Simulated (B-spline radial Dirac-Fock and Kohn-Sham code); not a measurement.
K-line shifts caused by a second vacancy in Es⁷⁺

System: Es⁷⁺, configuration [Rn] 5f6.

Model: multi-electron Dirac-Fock with separately optimised hole states, Breit and Lamb-shift corrections added in first order. Program: an atomic code on a B-spline grid. Each two-hole energy is an average over J within one jj subconfiguration, not an observable level; in light atoms, where LS coupling holds, the j-resolved values are not observed lines, and for a K spectator the Kα1 hypersatellite is nearly forbidden. Electron correlation is not included.

Lines without a spectator: Kα2 (K-L2) 112526.4 eV, Kα1 (K-L3) 118007.4 eV, Kβ3 (K-M2) 131821.7 eV, Kβ1 (K-M3) 133119.0 eV. Shifts in eV with one spectator hole (a dash: not computed, or left out as unreliable):

```tsv
spectator hole	Kα2	Kα1	Kβ3	Kβ1
K (1s)	+1607.3	+1849.1	+2119.6	+2178.4
L2 (2p1/2)	+237.7	+358.0	–	+591.6
L3 (2p3/2)	+116.1	+150.8	+333.9	–
M2 (3p1/2)	–	+63.4	+102.1	+123.4
M3 (3p3/2)	+20.52	–	+64.7	+69.8
M4 (3d3/2)	+5.27	+3.78	–	–
M5 (3d5/2)	-1.27	+5.21	–	–
```

Run: 60 s of CPU time on 1 thread of Intel(R) Xeon(R) Platinum 8559C (shared host), peak memory 0.62 GiB.
